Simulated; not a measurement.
Initial-state core-level shifts of neutral radium when its valence configuration changes from [Rn] 7s2. All-electron calculation, Dirac Kohn-Sham, PBE, spin-unpolarised, spherical densities, point nucleus; open shells are shared between the two j in proportion to 2j + 1. Program: a radial shooting solver on a logarithmic mesh with Libxc functionals. Shifts are changes of the shell-averaged eigenvalues in eV (positive: less bound).

valence	4p	5s	5p	6s
7s1.5 7p0.5	-0.703	-0.701	-0.700	-0.693
6d1 7s1	+0.430	+0.433	+0.434	+0.458
5f1 6d1	-2.726	-2.717	-2.713	-2.672
5f1 7s1	-3.206	-3.194	-3.191	-3.199
6d2	+0.667	+0.673	+0.677	+0.730
5f0.5 7s1.5	-2.153	-2.149	-2.147	-2.131
7s1 7p1	-1.372	-1.369	-1.366	-1.350
5f2	-3.184	-3.140	-3.141	-3.367
5f1.5 7p0.5	-3.190	-3.157	-3.156	-3.312

Run times: 10 timed runs behind this took 0.19 to 0.44 s of wall time each (median 0.25 s), on one thread (processor not recorded).
